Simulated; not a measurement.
Born–Oppenheimer molecular dynamics of ClGe₂H₇O (11 atoms, charge 0, multiplicity 1). It starts at the highest image of a converged band. Of that band: Neighbouring images differ by up to 2.1 eV, so the band resolves the path poorly. A vibrational analysis at the climbing image gives one clearly imaginary mode, 1248i cm⁻¹: a first-order saddle point.

These are results of RKS PBE-D4/def2-SVP, not measurements.

| Property | Result |
| --- | --- |
| ensemble | NVE (velocity Verlet) |
| time step | 0.5 fs |
| steps asked | 200 |
| starting velocities drawn for | 300 K |
| seed | 4790 |

First frame:

```xyz
11
Properties=species:S:1:pos:R:3
Ge 0.096 -0.290 0.061
Ge 0.181 0.117 2.754
H -1.111 -0.202 3.556
H 1.393 -0.504 3.519
H 0.378 1.659 2.763
H 1.598 0.018 -0.076
O -1.341 0.777 0.210
H -1.836 0.674 -0.633
Cl -0.457 -1.006 -2.019
H 0.120 -2.030 0.529
H 0.066 -1.407 1.365
```

(1) What does the run give?

(2) What happens to the structure?

(3) How do temperature and energy run in time?

Answers

(1) All steps were run.

```yaml
steps_done: 200
time_covered: 100 fs
mean_temperature_over_the_second_half: 1821 K
spread_of_the_potential_energy_over_the_second_half: 19.7 meV per atom
mean_potential_energy_of_the_second_half_above_the_start: -161.0 meV per atom
```

The conserved energy stayed within 0.41 meV per atom of its start (net change -0.09 meV per atom), so the integration is sound. The kinetic energy rose, since the run started high on the potential surface and went downhill. It ends in pieces (ClGeH3O + GeH4), so much of that is their flight and rotation, not heat. A run of 0.1 ps of so small a system gives no equilibrium averages. The orbitals stay closed-shell, which can raise the energy where a bond breaks towards radicals; this wasn't checked here.

(2) Between its relaxed ends the band would form Ge1–H10, Ge2–H11 and break Ge1–Ge2, H10–H11. These pairs go: Ge1–H10 1.80 → 1.55 Å, Ge2–H11 2.06 → 1.73 Å, Ge1–Ge2 2.72 → 4.54 Å, H10–H11 1.04 → 4.10 Å. In the last frame they stand as after the step (other bonds may differ from the relaxed reactants and products). Also parted: Ge1–H11 1.72 → 4.80 Å. It ends as ClGeH3O + GeH4. Pairs count as bonded within 1.25 times the sum of covalent radii (0.12 Å more for H–H). This is one draw of velocities; another would differ in detail.

(3) 
| time (fs) | T (K) | potential energy less start (eV) | conserved less start (meV/atom) |
| --- | --- | --- | --- |
| 0 | 300 | 0.000 | 0.00 |
| 5 | 376 | -0.088 | 0.08 |
| 10 | 733 | -0.508 | -0.36 |
| 15 | 1039 | -0.864 | -0.40 |
| 20 | 799 | -0.579 | 0.05 |
| 25 | 1237 | -1.092 | -0.22 |
| 30 | 1263 | -1.121 | -0.12 |
| 35 | 1435 | -1.320 | -0.02 |
| 40 | 1724 | -1.658 | -0.11 |
| 45 | 1584 | -1.493 | 0.00 |
| 50 | 1591 | -1.503 | -0.08 |
| 55 | 1484 | -1.376 | 0.04 |
| 60 | 1723 | -1.656 | -0.02 |
| 65 | 1923 | -1.889 | -0.15 |
| 70 | 1622 | -1.538 | 0.07 |
| 75 | 2002 | -1.983 | -0.28 |
| 80 | 1897 | -1.859 | -0.12 |
| 85 | 1800 | -1.745 | 0.02 |
| 90 | 2042 | -2.027 | -0.11 |
| 95 | 1922 | -1.887 | 0.06 |
| 100 | 1895 | -1.856 | -0.09 |

Run time: 5 min on 4 threads of Arm Neoverse V1, on a shared host, peak memory 0.23 GiB.
